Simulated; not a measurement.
Reactions of FGeH$_{7}$Si$_{2}$ (`F[SiH]([SiH3])[GeH3]`).

Program: an electronic-structure code. Geometries: PBE0-D4/def2-TZVP. ΔE: electronic, gas phase. CBS: MP2 limit from def2 TZ/QZ plus the TZ coupled-cluster correction, frozen cores. This one scheme is used for every species. DFT in def2-TZVPP. For Br, Ge outer-core shells are correlated without core-valence functions, which leaves a few kJ/mol of doubt a bond. Scalar relativity is left out up to krypton. One conformer a species, not always the lowest.

| reaction | PBE-D4 (kJ/mol) |
| --- | --- |
| `F[SiH]([SiH3])[GeH3]` + H₂O → `O[SiH](F)[SiH3]` + GeH₄ | -78 |
| `F[SiH]([SiH3])[GeH3]` + H₂ → `[SiH3][SiH2][GeH3]` + H–F | 86 |
| `F[SiH]([SiH3])[GeH3]` → `[F][GeH2][SiH2][SiH3]` | 55 |
| `F[SiH]([SiH3])[GeH3]` + `O[SiH](F)S` → `O[SiH](F)[S][GeH3]` + `F[SiH2][SiH3]` | -24 |
| `F[SiH]([SiH3])[GeH3]` + `C[SiH2][SiH](C)Cl` → `C[SiH2][SiH](F)[SiH3]` + `C[SiH](Cl)[GeH3]` | 1 |
| `F[SiH]([SiH3])[GeH3]` → `F[SiH2][SiH3]` + `[GeH2]` | 193 |
| `F[SiH]([SiH3])[GeH3]` + `O[SiH](O)Br` → `O[SiH](Br)O[SiH3]` + `F[SiH2][GeH3]` | -76 |
| `F[SiH]([SiH3])[GeH3]` + ethylene → `C=C[SiH](F)[GeH3]` + SiH₄ | 0 |
| `F[SiH]([SiH3])[GeH3]` + `BN` → `N[BH][GeH3]` + `F[SiH2][SiH3]` | 25 |
| `F[SiH]([SiH3])[GeH3]` → `F[SiH2][GeH3]` + `[SiH2]` | 252 |

Question: Give the CCSD(T)/CBS values in the same order. (An estimate is asked.)

Answer: The calculation gave: -92, 88, 63, -35, 1, 185, -106, -11, 18, 235 kJ/mol.

Largest T1 diagnostic: 0.014, for `[SiH2]`.

Wall-clock times of runs on species here: PBE0-D4/def2-TZVP vibrational analysis (21 runs), 0.15 s to 5 min each. They ran on 2 to 4 threads of various AMD EPYC, Arm Neoverse and Intel Xeon processors (where recorded), plus one NVIDIA H100 GPU for one of the runs. Some shared hosts and GPUs; development build.
